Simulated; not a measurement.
Correlation energies from several functionals, in hartree. Species: Se4+ [Ar] 3d10 4s2; Mg [Ne] 3s2; Li [He] 2s1. Calculated with a radial shooting solver on a logarithmic mesh with Libxc functionals: non-relativistic Kohn-Sham, r2SCAN, spin-polarised, spherical densities, point nucleus; meta-GGA in the generalised Kohn-Sham scheme. Every spin shell is full or empty, so the densities are truly spherical. Functionals are evaluated on that one density, not self-consistently.

PW92: Se4+ -2.8624; Mg -0.88776; Li -0.15084
VWN5: Se4+ -2.8757; Mg -0.89188; Li -0.15152
PZ: Se4+ -2.8596; Mg -0.88516; Li -0.15021
Chachiyo: Se4+ -2.8228; Mg -0.87063; Li -0.14769
PBEsol: Se4+ -1.7136; Mg -0.48420; Li -0.064647
LYP: Se4+ -1.5122; Mg -0.46010; Li -0.053612
P86: Se4+ -1.7052; Mg -0.46405; Li -0.052489
PW91: Se4+ -1.6315; Mg -0.44964; Li -0.057393
AM05: Se4+ -2.6428; Mg -0.79849; Li -0.13178
OP (B88): Se4+ -1.4629; Mg -0.44399; Li -0.062001
SCAN: Se4+ -1.5046; Mg -0.41014; Li -0.045841
r2SCAN: Se4+ -1.5154; Mg -0.41317; Li -0.045885
Tao-Mo: Se4+ -1.4318; Mg -0.36974; Li -0.034685

Cost: 3 timed runs behind this took 0.12 to 0.17 s of wall time each, on one thread (processor not recorded).
